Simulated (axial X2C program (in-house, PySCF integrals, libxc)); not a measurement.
## Which molecule has these constants?

Calculated with an axial X2C code built on PySCF integrals, spin-free (one-electron X2C) or two-component (2c: spin–orbit coupling with atomic mean-field Coulomb and Gaunt terms, which also bring small scalar terms), in Dyall basis sets with cores contracted in-house; open shells are unrestricted.

A two-component CCSD(T) calculation in a Dyall 3-zeta basis gave Re = 2.691 Å, ωe = 241.1 cm⁻¹, De = 0.37 eV, Ω = 3/2.

Question: Which molecule is it?
A. KP⁺
B. LiP⁺
C. RbP⁺
D. CsP⁺
E. FrP⁺

Answer: B. The others have KP⁺ 3.508 Å and 85.2 cm⁻¹ (Ω = 3/2); FrP⁺ 3.977 Å and 54.7 cm⁻¹ (Ω = 3/2); RbP⁺ 3.689 Å and 67.5 cm⁻¹ (Ω = 3/2); CsP⁺ 3.909 Å and 57.7 cm⁻¹ (Ω = 3/2).

Frozen shells (counts by l): LiP⁺ P 2s1p, Li 1s, 5 electrons correlated; KP⁺ K 2s1p, P 2s1p, 13 electrons correlated; FrP⁺ Fr 5s4p3d1f, P 2s1p, 13 electrons correlated; RbP⁺ Rb 3s2p1d, P 2s1p, 13 electrons correlated; CsP⁺ Cs 4s3p2d, P 2s1p, 13 electrons correlated. Coupled cluster in natural virtuals with an MP2 remainder. Where the outer core of a metal is frozen, bonds come out longer and ionisation energies lower.

Each entry is the lowest single determinant of a limited PBE0 search at one distance. De goes to single-determinant-based atoms at the same level (for ions the charge split of lowest energy) and is withheld (n/a) where an atom does not fit its ground term or J level. Main or longest-lived isotopes. One determinant is a doubtful description, or other states lie close, for LiP⁺, KP⁺, FrP⁺, RbP⁺, CsP⁺; these need not be ground states, and all values refer to the states named. With several unpaired electrons the Ω given is that of one determinant, not necessarily of the lowest component.

Time and hardware: 5 timed runs behind this (inputs of 2 atoms) needed 2.4 to 51 s of wall time each (median 38 s), on one thread of various Arm Neoverse and Intel Xeon processors (where recorded). Some hosts were shared with other jobs.
